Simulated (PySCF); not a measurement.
Choosing a molecule for a target property.

All species are isolated and taken at one optimised geometry, non-relativistic unless stated. Electronic properties by PySCF.

The conformers computed, where there is a choice (atom-mapped SMILES and torsion angles):
- `[H]/[N:9]=[CH:8]/[CH:7]=[N:6]\[Si@H:4]([CH2:3][CH:2]=[CH2:1])[Cl:5]`: C1–C2–C3–Si4 102°, C2–C3–Si4–Cl5 -57°, C3–Si4–N6–C7 -118°, N6–C7–C8–N9 179°
- `[CH3:1][N:2]([CH3:3])[c:4]1[cH:5][p:6][cH:7][cH:8][p:9]1`: C1–N2–C4–C5 -5°
- `[CH3:1][O:2][c:3]1[cH:4][cH:5][c:6]([C:7]#[P:8])[cH:9][cH:10]1`: C1–O2–C3–C4 180°
- `[CH2:1]=[C:2]1[CH2:3][CH2:4][C@H:5]1[c:6]1[cH:7][cH:8][cH:9][cH:10][cH:11]1`: C4–C5–C6–C7 -118°
- `[O:1]=[P@@:2]([OH:3])([CH:4]1[CH2:5][CH2:6]1)[C:7]([F:8])([F:9])[F:10]`: O1–P2–C4–C5 -161°, O1–P2–C7–F8 -67°, H–O3–P2–O1 -9°
- `[CH3:1][CH2:2][CH2:3][C:4]([CH3:5])([O:6][CH3:7])[O:8][CH3:9]`: C1–C2–C3–C4 175°, C2–C3–C4–C5 56°, C3–C4–O6–C7 177°, C3–C4–O8–C9 57°
- `[CH2:1]=[CH:2][C:3]1=[CH:4][CH:5]=[C:6]([CH3:7])[C:8](=[CH2:9])[CH:10]=[CH:11]1`: C1–C2–C3–C4 -169°

(1) Wanted: HOMO energy below -7 eV (PBE0/pcSseg-1) and HOMO–LUMO gap above 9 eV (PBE0/pcSseg-1), at GFN2-xTB geometries. Which candidate meets both?
A. `CCCC(C)(OC)OC`
B. `CN(C)c1cpccp1`
C. `[H]/N=C/C=N\[Si@@H](Cl)CC=C`
D. `O=[P@@](O)(C1CC1)C(F)(F)F`
E. `[C@@H]1(c2ccccc2)CCC1=C`
F. `C=CC#C/C=C/C#CC(C)C`
G. `COc1ccc(C#P)cc1`

(2) Wanted: dipole moment between 0.5 D and 2 D (PBE0/pcSseg-1) and smallest rotational constant above 0.4 GHz (GFN2-xTB), at GFN2-xTB geometries. Which candidate meets both?
A. `CCCC(C)(OC)OC`
B. `C=CC#C/C=C/C#CC(C)C`
C. `[H]/N=C/C=N\[Si@@H](Cl)CC=C`
D. `C1C=C(C=CC(C=1C)=C)C=C`

Answers

(1) A. Computed values:
```
                    species  HOMO energy  HOMO–LUMO gap
  O=[P@@](O)(C1CC1)C(F)(F)F     -8.46 eV        8.90 eV
              CCCC(C)(OC)OC     -7.46 eV        9.04 eV
[H]/N=C/C=N\[Si@@H](Cl)CC=C     -7.20 eV        4.89 eV
    [C@@H]1(c2ccccc2)CCC1=C     -6.85 eV        6.67 eV
            COc1ccc(C#P)cc1     -6.27 eV        4.59 eV
        C=CC#C/C=C/C#CC(C)C     -6.12 eV        4.30 eV
              CN(C)c1cpccp1     -5.94 eV        4.04 eV
```

(2) D. Computed values:
```csv
species,dipole moment,smallest rotational constant
CCCC(C)(OC)OC,0.30 D,0.915 GHz
C1C=C(C=CC(C=1C)=C)C=C,0.64 D,0.587 GHz
C=CC#C/C=C/C#CC(C)C,0.88 D,0.256 GHz
[H]/N=C/C=N\[Si@@H](Cl)CC=C,3.16 D,0.475 GHz
```

Timing: 8 timed runs behind this (PBE0/pcSseg-1 NMR shielding; inputs of 16 to 25 atoms) needed 24 s to 2.1 min of wall time each (median 71 s), on one thread of various AMD EPYC, Arm Neoverse and Intel Xeon processors (where recorded). Some hosts were shared with other jobs.
